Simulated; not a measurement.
`F[C@H]1O[Si@H]1[GeH3]` + `C[SiH2]N` → `C[SiH2][NH][GeH3]` + `FC1O[SiH2]1` at 700 K and 1 bar (cleavage of the Ge–Si bond).

Isolated molecules relaxed with PBE0-D4/def2-TZVP; ΔE leaves out vibrations. CBS: MP2 limit from def2 TZ/QZ plus the TZ coupled-cluster correction, frozen cores. For Ge outer-core shells are correlated without core-valence functions, which leaves a few kJ/mol of doubt a bond. Scalar relativity is left out up to krypton. Each species was taken in one conformer, which may not be the lowest.

```
                species  CCSD(T)/CBS energy (Eh)  H − E (kJ/mol)  S (J/(mol·K))
`F[C@H]1O[Si@H]1[GeH3]`              -2581.18463           226.5          486.0
             `C[SiH2]N`               -386.08232           275.5          406.6
    `C[SiH2][NH][GeH3]`              -2463.39859           337.4          522.6
          `FC1O[SiH2]1`               -503.86425           157.0          364.1
```

H − E and S are ideal-gas, rigid-rotor, harmonic terms from PBE0-D4/def2-TZVP, for one conformer and one mirror image of each species. 1 Eh = 2625.50 kJ/mol, R = 8.31446 J/(mol·K).

Q: By hand: ΔE, ΔH, ΔS and ΔG.

A: ΔE = (-2463.39859) + (-503.86425) − (-2581.18463) − (-386.08232) = 0.00411 Eh = 10.8 kJ/mol. Δ(H − E) = 337.4 + 157.0 − 226.5 − 275.5 = -7.6, so ΔH = 3.2 kJ/mol. ΔS = 522.6 + 364.1 − 486.0 − 406.6 = -5.9 J/(mol·K). ΔG = 3.2 − 700 × (-5.9)/1000 = 7.3 kJ/mol.

Q: By hand: the equilibrium constant, and the temperature at which ΔG would vanish if ΔH and ΔS stayed fixed.

A: log₁₀ K = −ΔG/(RT ln 10) = -0.5. ΔH and −TΔS have one sign here, so there is no such temperature.

TΔS isn't small against ΔH here. A doubt of 5 kJ/mol in ΔE shifts log₁₀ K by 0.4 here. Other conformers and mirror images would add mixing entropy, several J/(mol·K) or more a flexible species. Modes under 60 cm⁻¹, often nearly free rotors, make the harmonic entropy too high. These are equilibria of isolated gas molecules and say nothing of rates. Largest T1 diagnostic: 0.015 (customary marks: 0.02 for closed shells, 0.045 for open ones).

ΔS is within the doubt of such terms, so its sign, and with it that verdict, could turn.

Wall times of runs on species here (7 to 13 atoms): PBE0-D4/def2-TZVP relaxation (4 runs), 20 to 77 s each; PBE0-D4/def2-TZVP vibrational analysis (4 runs), 78 s to 3 min each. They ran on 2 to 4 threads of Arm Neoverse V1 or Arm Neoverse V2 (where recorded). Some hosts were shared with other jobs. The program was a development build.
